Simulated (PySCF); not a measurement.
Al(H)(Cl)2(MeCN) (C2H4AlCl2N), SMILES CC#N.[Cl][AlH][Cl] (of its parts, which are bonded in the computed structure), neutral, multiplicity 1. Atoms are numbered in the order given.

```xyz
10

Al     0.6175    -0.8511    -0.1117
H      1.8851    -1.1436    -0.9979
Cl     0.9099    -0.5933     1.9899
Cl    -1.2213    -1.7913    -0.6631
C     -0.5159     3.5015    -1.1668
C     -0.1352     2.1366    -0.8562
N      0.1610     1.0523    -0.6045
H     -1.5603     3.5233    -1.5128
H      0.1374     3.9000    -1.9575
H     -0.4188     4.1258    -0.2658
```

Geometry: B3LYP-D3(BJ)/def2-SVP. The structure was generated by enumeration; whether it is a known compound was not checked.

Two levels are set side by side: PBE/pcSseg-1 (PySCF) and PBE0/pcSseg-1 (PySCF). GIAO shifts against HCl (³⁵Cl), NH3 (¹⁵N), TMS (¹H), TMS (¹³C) at the same level; non-relativistic, no solvent, atoms listed together averaged. Without spin–orbit terms, shifts of atoms bonded to Cl or Br come out too high at both levels. Differences are taken from unrounded values.

```tsv
quantity	PBE0
δ(¹H) of H2 (ppm)	4.26
δ(³⁵Cl) of Cl3, Cl4 (ppm)	-4.7
δ(¹³C) of C5 (ppm)	4.0
δ(¹³C) of C6 (ppm)	126.6
δ(¹⁵N) of N7 (ppm)	237.9
```

Q: What does PBE give, and how far is it from PBE0? (The exact figures need the calculation; the answer reports its results.)

A: 
```csv
quantity,PBE,PBE minus PBE0
δ(¹H) of H2 (ppm),4.45,0.18
"δ(³⁵Cl) of Cl3, Cl4 (ppm)",18.3,23.0
δ(¹³C) of C5 (ppm),3.6,-0.4
δ(¹³C) of C6 (ppm),123.0,-3.6
δ(¹⁵N) of N7 (ppm),237.6,-0.2
```

Rough cost on one machine, each run with all the roots and properties that it gave: PBE0 against PBE within a factor of 2.
